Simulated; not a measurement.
All-electron atom: Nd in [Kr] 4d10 4f5 5s1 5p6 6s2 (not the ground configuration).

Method: Dirac Kohn-Sham, BLYP, spin-unpolarised, spherical densities, finite nucleus; open shells fill j = l - 1/2 first; Fermi nuclear charge, rms radius 4.9123 fm; computed with a radial shooting solver on a logarithmic mesh with Libxc functionals.

Energy parts (eV):
part                      energy
total                 -262010.91
kinetic                282532.67
electron-nucleus      -640243.52
Hartree                101794.33
exchange-correlation    -6094.39

Orbitals (lengths in bohr, moments of r in powers of bohr; r(90%) holds 90 % of the orbital's charge):
| orbital | occ. | eigenvalue (eV) | r(90%) | <r> |
|---|---|---|---|---|
| 1s1/2 | 2 | -43361.89 | 0.0426 | 0.02363 |
| 2s1/2 | 2 | -7008.851 | 0.156 | 0.1005 |
| 2p1/2 | 2 | -6631.660 | 0.139 | 0.08420 |
| 2p3/2 | 4 | -6111.329 | 0.147 | 0.09062 |
| 3s1/2 | 2 | -1517.859 | 0.391 | 0.2660 |
| 3p1/2 | 2 | -1356.640 | 0.384 | 0.2556 |
| 3p3/2 | 4 | -1252.767 | 0.401 | 0.2681 |
| 3d3/2 | 4 | -971.7524 | 0.374 | 0.2394 |
| 3d5/2 | 6 | -949.2871 | 0.380 | 0.2433 |
| 4s1/2 | 2 | -299.7760 | 0.874 | 0.6082 |
| 4p1/2 | 2 | -238.9965 | 0.910 | 0.6249 |
| 4p3/2 | 4 | -216.5554 | 0.951 | 0.6534 |
| 4d3/2 | 4 | -116.7112 | 1.06 | 0.7043 |
| 4d5/2 | 6 | -112.7656 | 1.08 | 0.7146 |
| 5s1/2 | 1 | -40.1908 | 2.13 | 1.480 |
| 5p1/2 | 2 | -24.0984 | 2.46 | 1.676 |
| 5p3/2 | 4 | -21.1076 | 2.60 | 1.769 |
| 6s1/2 | 2 | -3.4459 | 6.48 | 4.381 |
| 4f5/2 | 5 | -0.7306 | 2.21 | 1.214 |
| 4f7/2 | 0 | -0.3614 | 2.30 | 1.260 |

The highest occupied level is 4f5/2 at -0.731 eV. Summed over all electrons, <r^2> = 89.06 bohr^2, which gives a Langevin (diamagnetic) susceptibility term of -70.5 x 10^-6 cm^3/mol. The density falls to 0.001 e/bohr^3 at r = 5.35 bohr.

Cost: the run behind this took 0.23 s (wall time) on one thread of Intel Xeon Platinum 8488C. The host was shared with other jobs, which can slow a run.
